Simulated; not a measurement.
Consider the formal exchange of groups at a C–B bond: `COB(C)S` + `C=NCO` → `C=NC(C)O` + `COBS`.

Computed with an electronic-structure code on PBE0-D4/def2-TZVP structures; ΔE is electronic, products minus reactants. CBS: MP2 limit from def2 TZ/QZ plus the TZ coupled-cluster correction, frozen cores. Functionals use def2-TZVPP. Each species was taken in one conformer, which may not be the lowest.

Problem. Is it downhill or uphill in electronic energy at CCSD(T)/CBS, and by how much? (Estimate.)

Solution. The calculation gave: Uphill: ΔE = +29.0 kJ/mol.

Problem. What do these levels give: r2SCAN-D4, PBE0-D4, ωB97M-V, PBE, PBE0, HF/def2-TZVPP, MP2/def2-TZVPP, CCSD/def2-TZVPP, CCSD(T)/def2-TZVPP, HF/def2-QZVPP, HF/CBS(def2), MP2/CBS(def2)? (Estimate.)

Solution. The program gave: r2SCAN-D4 32.0, PBE0-D4 31.9, ωB97M-V 30.2, PBE 30.2, PBE0 30.7, HF/def2-TZVPP 24.7, MP2/def2-TZVPP 28.9, CCSD/def2-TZVPP 28.2, CCSD(T)/def2-TZVPP 28.2, HF/def2-QZVPP 24.3, HF/CBS(def2) 24.2, MP2/CBS(def2) 29.7 kJ/mol.

Largest T1 diagnostic among the species: 0.013.

In def2-TZVPP, CCSD(T) changes the Hartree–Fock value by +3.5 kJ/mol (the triples alone add +0.0 kJ/mol) and MP2 changes it by +4.2 kJ/mol.

Wall-clock times of runs on species here (9 to 12 atoms): PBE0-D4/def2-TZVPP single point (4 runs), 2 to 3.5 s each; PBE0-D4/def2-TZVP vibrational analysis (3 runs), 96 s to 2 min each. They ran on 2 to 4 threads of various AMD EPYC and Arm Neoverse processors (where recorded). Some hosts were shared with other jobs. The program was a development build.
